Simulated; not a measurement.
`CBCN` + NH₃ → `CBN` + CH₃NH₂  (ligand exchange at a B–C bond)

Calculated with an electronic-structure code (gas phase, PBE0-D4/def2-TZVP geometries, no zero-point term in ΔE). CCSD(T)/CBS is the MP2 limit (def2-TZVPP, def2-QZVPP) plus CCSD(T) − MP2 in def2-TZVPP, frozen cores. This one scheme is used for every species. DFT in def2-TZVPP. B3LYP here is the variant with VWN-RPA as its local correlation; programs differ in this. HSE06 is defined as in plane-wave codes. One conformer a species, not always the lowest.

| level | ΔE (kJ/mol) | difference from CCSD(T)/CBS |
| --- | --- | --- |
| LDA (SPW92) | -141.0 | -4.7 |
| PBE-D4 | -136.6 | -0.3 |
| revPBE-D4 | -134.2 | 2.1 |
| BLYP-D4 | -140.3 | -4.0 |
| r2SCAN-D4 | -137.7 | -1.4 |
| B97M-V | -135.0 | 1.3 |
| PBE0-D4 | -136.6 | -0.3 |
| B3LYP-D4 | -140.7 | -4.4 |
| r2SCANh-D4 | -137.9 | -1.6 |
| HSE06-D4 | -136.8 | -0.5 |
| BHLYP-D4 | -141.2 | -4.9 |
| CAM-B3LYP-D4 | -142.4 | -6.1 |
| ωB97X-V | -136.6 | -0.3 |
| ωB97M-V | -137.5 | -1.2 |
| B2PLYP | -142.8 | -6.5 |
| PBE-QIDH | -138.9 | -2.6 |
| revPBE | -137.7 | -1.4 |
| BLYP | -144.1 | -7.8 |
| r2SCAN | -138.4 | -2.1 |
| B3LYP | -143.8 | -7.5 |
| r2SCANh | -138.6 | -2.3 |
| r2SCAN0 | -138.9 | -2.6 |
| HSE06 | -138.6 | -2.3 |
| BHLYP | -143.8 | -7.5 |
| CAM-B3LYP | -144.3 | -8.0 |
| LC-ωPBE | -138.9 | -2.6 |
| RPA@PBE/def2-TZVPP | -139.4 | -3.1 |
| HF/def2-SVP | -153.0 | -16.7 |
| MP2/def2-SVP | -159.0 | -22.7 |
| CCSD/def2-SVP | -157.5 | -21.2 |
| MP2/def2-TZVPP | -139.9 | -3.6 |
| SCS-MP2/def2-TZVPP | -141.1 | -4.8 |
| CCSD/def2-TZVPP | -138.8 | -2.5 |
| CCSD(T)/def2-TZVPP | -139.0 | -2.7 |
| HF/def2-QZVPP | -142.0 | -5.7 |
| MP2/def2-QZVPP | -138.3 | -2.0 |
| SCS-MP2/def2-QZVPP | -139.5 | -3.2 |
| HF/CBS(def2) | -141.9 | -5.6 |
| MP2/CBS(def2) | -137.3 | -1.0 |
| CCSD/CBS(def2) | -136.1 | 0.2 |
| CCSD(T)/CBS | -136.3 | 0 |

Largest T1 diagnostic among the species: 0.011.

The D4 term adds +3.1 kJ/mol with B3LYP and +1.8 kJ/mol with PBE0; it sums over pairs of atoms, weighted by their polarisabilities, and B3LYP, whose exchange is more repulsive, gets the larger term. Leaving LDA and LC-ωPBE aside and taking each functional with its dispersion term where it has one, the values spread over 8.6 kJ/mol, from B2PLYP to revPBE-D4. At CCSD(T), def2-SVP lies −22.3 kJ/mol from the extrapolated value and def2-TZVPP −2.7 kJ/mol.

CCSD(T)/CBS has its own doubt, a few kJ/mol and more with outer-core shells, so smaller differences from it don't rank the levels.

Wall times of runs on species here (4 to 12 atoms): CCSD(T)/def2-SVP single point (4 runs), 0.51 to 5.5 s each; PBE-D4/def2-TZVPP single point (4 runs), 1.1 to 3.4 s each; LC-wPBE/def2-TZVPP single point (2 runs), 0.75 to 3.4 s each; r2SCAN-D4/def2-TZVPP single point (4 runs), 1.4 to 6 s each; PBE0-D4/def2-TZVP relaxation (4 runs), 2.4 to 54 s each; PBE0-D4/def2-TZVP vibrational analysis (4 runs), 7.5 s to 3.1 min each. They ran on 2 threads of AMD EPYC 7R13 or Arm Neoverse V1 (where recorded). Some hosts were shared, and the program was a development build.
